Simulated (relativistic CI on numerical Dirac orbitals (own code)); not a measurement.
**Level scheme of Fr XXIX**

These numbers are calculated, not measured: Dirac-Coulomb-Breit CI, KLI orbitals optimised for each configuration, QED by a radiative potential, unscaled Slater integrals (own radial code, finite nucleus).

Configurations in the expansion (outside the closed core [Ar] 3d10): 4s²4p⁶4d¹⁰4f¹³, 4s²4p⁶4d¹⁰4f¹²5s, 4s²4p⁶4d¹⁰4f¹¹5s², 4s²4p⁶4d⁹4f¹⁴, 4s²4p⁶4d¹⁰4f¹²5p, 4s²4p⁶4d¹⁰4f¹¹5s5p, 4s²4p⁶4d¹⁰4f¹¹5p², 4s²4p⁶4d¹⁰4f¹²5d, 4s²4p⁶4d¹⁰4f¹¹5s5d, 4s²4p⁵4d¹⁰4f¹⁴, 4s²4p⁶4d⁹4f¹²5s², 4s²4p⁶4d¹⁰4f¹²6s, 4s²4p⁶4d⁹4f¹³5p, 4s4p⁶4d¹⁰4f¹⁴, 4s²4p⁶4d¹⁰4f¹²5g, 4s²4p⁶4d⁸4f¹⁴5s. Levels of other configurations are missing.

The lowest level is 4s²4p⁶4d¹⁰4f¹³ ²F°7/2, with 100 % of that term; Hund's rules for 4s²4p⁶4d¹⁰4f¹³ give ²F° with J = 7/2, in agreement.

```csv
No.,Configuration,Term,J,E (eV),%,Landé g,Lifetime (s)
1,4s²4p⁶4d¹⁰4f¹³,²F°,7/2,0.000,100,1.139,
2,4s²4p⁶4d¹⁰4f¹³,²F°,5/2,7.861,100,0.852,2.56e-04
3,4s²4p⁶4d¹⁰4f¹²5s,⁴H,13/2,108.259,97,1.222,
4,4s²4p⁶4d¹⁰4f¹²5s,²H,11/2,109.677,56,1.098,
5,4s²4p⁶4d¹⁰4f¹²5s,⁴F,9/2,110.017,65,1.246,2.72e-05
6,4s²4p⁶4d¹⁰4f¹²5s,²G,7/2,110.896,39,1.029,6.97e-06
7,4s²4p⁶4d¹⁰4f¹²5s,²D,3/2,114.949,48,0.716,2.37e-05
8,4s²4p⁶4d¹⁰4f¹²5s,²D,5/2,114.986,48,1.202,1.27e-05
9,4s²4p⁶4d¹⁰4f¹²5s,⁴H,9/2,116.258,78,0.972,1.70e-04
10,4s²4p⁶4d¹⁰4f¹²5s,⁴H,11/2,116.439,58,1.111,1.66e-04
11,4s²4p⁶4d¹⁰4f¹²5s,⁴F,7/2,117.585,59,1.043,2.62e-05
12,4s²4p⁶4d¹⁰4f¹²5s,²G,9/2,118.163,38,1.100,1.55e-05
13,4s²4p⁶4d¹⁰4f¹²5s,⁴F,5/2,118.641,58,0.987,2.50e-05
14,4s²4p⁶4d¹⁰4f¹²5s,²F,7/2,118.843,59,1.068,3.49e-06
15,4s²4p⁶4d¹⁰4f¹²5s,⁴P,1/2,122.278,67,2.311,
16,4s²4p⁶4d¹⁰4f¹²5s,⁴P,5/2,122.709,55,1.278,1.79e-05
17,4s²4p⁶4d¹⁰4f¹²5s,⁴F,3/2,122.942,40,1.038,2.66e-05
18,4s²4p⁶4d¹⁰4f¹²5s,²I,13/2,124.576,97,1.077,4.38e-04
19,4s²4p⁶4d¹⁰4f¹²5s,²I,11/2,124.620,96,0.925,4.78e-04
20,4s²4p⁶4d¹⁰4f¹²5s,⁴H,7/2,124.755,56,0.778,5.66e-06
21,4s²4p⁶4d¹⁰4f¹²5s,²H,9/2,125.604,49,0.988,1.92e-05
22,4s²4p⁶4d¹⁰4f¹²5s,⁴P,3/2,125.618,69,1.563,9.09e-05
23,4s²4p⁶4d¹⁰4f¹²5s,²P,1/2,126.863,80,1.054,
24,4s²4p⁶4d¹⁰4f¹²5s,²D,5/2,129.946,49,1.203,5.17e-06
25,4s²4p⁶4d¹⁰4f¹²5s,²D,3/2,130.239,45,0.932,2.14e-05
26,4s²4p⁶4d¹⁰4f¹²5s,²S,1/2,140.989,75,1.962,4.19e-05
27,4s²4p⁶4d¹⁰4f¹²5p,⁴G°,11/2,168.020,61,1.201,2.98e-11
28,4s²4p⁶4d¹⁰4f¹²5p,²I°,13/2,168.780,44,1.117,3.05e-11
29,4s²4p⁶4d¹⁰4f¹²5p,²F°,7/2,169.759,32,1.192,2.98e-11
30,4s²4p⁶4d¹⁰4f¹²5p,²G°,9/2,170.261,35,1.086,3.02e-11
```

Energies count from the lowest computed level; ° marks odd parity; lifetimes are radiative, by E1, M1, E2, M2 decay to levels of this space only; some are left blank where a channel outside the calculation adds to the decay or the decay crosses a small, uncertain gap.

The mean weight of the leading LS term, summed over parents, in these 30 levels is 62 %, and that of the leading jj configuration (from the same eigenvectors) 94 %, so jj coupling describes them better and the LS labels are nominal.

At this charge energies of transitions that change n are usually good to better than 1 %, and those within a shell (Δn = 0) to a few per cent.

LS names give the leading component of a level, which can be under half, so a name can repeat, a term be missing and a line seem to break the LS rules.

Run time: the calculation behind this took 1.7 s on one thread (processor not recorded).
